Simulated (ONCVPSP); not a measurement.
# How hard is this erbium ONCV potential?

erbium, optimised norm-conserving Vanderbilt (ONCV), made with ONCVPSP 4.0.1 (LDA (Perdew-Wang 92), fully relativistic). Core [Kr] 4d10, reference 4f12 5s2 5p6 6s1 (charge +1). Waves: 5s+6s: rc 2.40 bohr, ncon 4, nbas 7, qcut 6.1 1/bohr, 2 projectors; 5p: rc 2.10 bohr, ncon 4, nbas 7, qcut 7.3 1/bohr, 2 projectors, debl 0.4 Ha; d scattering state at 0.17 Ha: rc 2.15 bohr, ncon 4, nbas 7, qcut 4.1 1/bohr, 2 projectors, debl 3 Ha; 4f: rc 1.25 bohr, ncon 4, nbas 9, qcut 11.6 1/bohr, 3 projectors, debl 0.6 Ha. Local part: polynomial inside 0.80 bohr (lpopt 2, dvloc0 3 Ha). Core correction: none.

Open shells are filled in proportion to 2j + 1.

In the p channel the program set the typed energies aside and used -1.165, 0.250 Ha (j = l + 1/2; the other j can differ). In the d channel the program set the typed energies aside and used 0.050, 3.050 Ha (j = l + 1/2; the other j can differ).

For each optimised wave give the share of its norm inside rc, the residual kinetic energy above qcut (Ha) and the cutoffs (Ha) for errors of 10, 1, 0.1 and 0.01 mHa per electron.

```csv
wave,norm inside rc,residual KE,10 mHa,1 mHa,0.1 mHa,0.01 mHa
5s,0.986,4.5e-08,3.6,9.1,12.1,14.2
6s,0.142,1.3e-07,3.0,9.4,12.7,15.2
5p j=3/2,0.855,7.0e-08,5.7,13.2,17.8,20.9
p projector 2 j=3/2,0.050,7.5e-08,4.7,10.2,17.0,21.0
5p j=1/2,0.902,5.7e-08,6.8,9.0,16.0,19.9
p projector 2 j=1/2,0.052,9.5e-08,5.3,7.6,16.1,20.7
d projector 1 j=5/2,0.140,8.1e-04,5.6,8.3,18.5,34.9
d projector 2 j=5/2,0.107,1.3e-02,8.8,12.0,22.3,37.7
d projector 1 j=3/2,0.404,1.9e-03,6.5,9.5,30.1,37.3
d projector 2 j=3/2,0.110,1.7e-02,9.1,12.5,25.9,41.6
4f j=7/2,0.844,1.5e-03,60.2,79.7,218.3,391.2
f projector 2 j=7/2,0.021,7.9e-05,47.2,58.2,66.7,113.4
f projector 3 j=7/2,0.027,2.4e-04,51.6,62.2,71.4,131.6
4f j=5/2,0.855,1.6e-03,60.4,80.8,218.5,341.4
f projector 2 j=5/2,0.018,7.7e-05,46.9,58.1,66.6,112.0
f projector 3 j=5/2,0.026,2.5e-04,51.7,62.2,71.5,133.3
```

The occupied waves need 81 Ha and 219 Ha for 1 and 0.1 mHa. Note: ghosts flagged at negative energy: s at -10.2 eV; GHOST(+) flagged for f7/2 at 109.3 eV, f5/2 at 123.7 eV, p3/2 at 152.2 eV. A true bound ghost makes a file unfit for plane-wave use. Tests left out (the all-electron energies of this program are off by 10 to 40 meV for near-neutral 4f atoms).

Time and hardware: the ONCVPSP run behind this took 12 s of wall time on one thread (processor not recorded).
